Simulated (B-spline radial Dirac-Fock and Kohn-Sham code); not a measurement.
Energy-loss ionisation edge M4 (3d3/2) of Cf

System: atomic californium in the configuration 1s2 2s2 2p6 3s2 3p6 3d10 4s2 4p6 4d10 4f14 5s2 5p6 5d10 5f10 6s2 6p6 7s2. These are calculated numbers from a radial finite-basis atomic code; the model is the first Born approximation with generalised oscillator strengths from a Dirac-Hartree-Slater potential (longitudinal and transverse terms; continuum final states only, so no white lines or fine structure). The edge is taken at 4484.0 eV (tabulated value).

The run's input, task.json:

```json
{"items": [{
  "Z": 98,
  "q": 0,
  "cfg": [[1, 0, 2], [2, 0, 2], [2, 1, 6], [3, 0, 2], [3, 1, 6], [3, 2, 10], [4, 0, 2], [4, 1, 6], [4, 2, 10], [4, 3, 14], [5, 0, 2], [5, 1, 6], [5, 2, 10], [5, 3, 10], [6, 0, 2], [6, 1, 6], [7, 0, 2]],
  "A": 251,
  "rrms": 5.8435,
  "do": "eels",
  "beams": [[60, 20], [60, 50], [80, 20], [80, 50], [100, 100], [120, 20], [120, 50], [200, 5], [200, 10], [200, 20], [200, 100], [300, 10], [300, 50], [300, 100]],
  "edges": {"M4": 4484.0}
}]}
```

Run with: `python xray2_run.py task.json out`

Partial cross sections σ(β, Δ) in barn, integrated over a window Δ above the edge and up to the collection semi-angle β, for parallel illumination:

```tsv
E₀ (kV)	β (mrad)	Δ = 25 eV	Δ = 50 eV	Δ = 100 eV	Δ = 200 eV	Δ = 300 eV
60	20	1.07	2.89	6.56	13.3	19.3
60	50	4.52	12.2	27.7	56.6	82.7
80	20	1.40	3.78	8.58	17.4	25.3
80	50	5.07	13.7	31.2	63.7	93.3
100	100	8.85	23.7	54.0	111	164
120	20	?	?	?	?	?
120	50	5.55	15.0	34.2	70.1	103
200	5	0.293	0.794	1.80	3.64	5.27
200	10	1.03	2.79	6.34	12.9	18.7
200	20	2.70	7.31	16.7	34.0	49.6
200	100	7.70	20.5	46.7	96.6	143
300	10	1.55	4.19	9.54	19.4	28.3
300	50	5.87	15.8	36.1	74.3	110
300	100	7.08	18.8	42.9	88.7	131
```

Question: Give the row for 120 kV and 20 mrad.

Answer: 1.94 b for 25 eV, 5.25 b for 50 eV, 11.9 b for 100 eV, 24.3 b for 200 eV, 35.3 b for 300 eV.
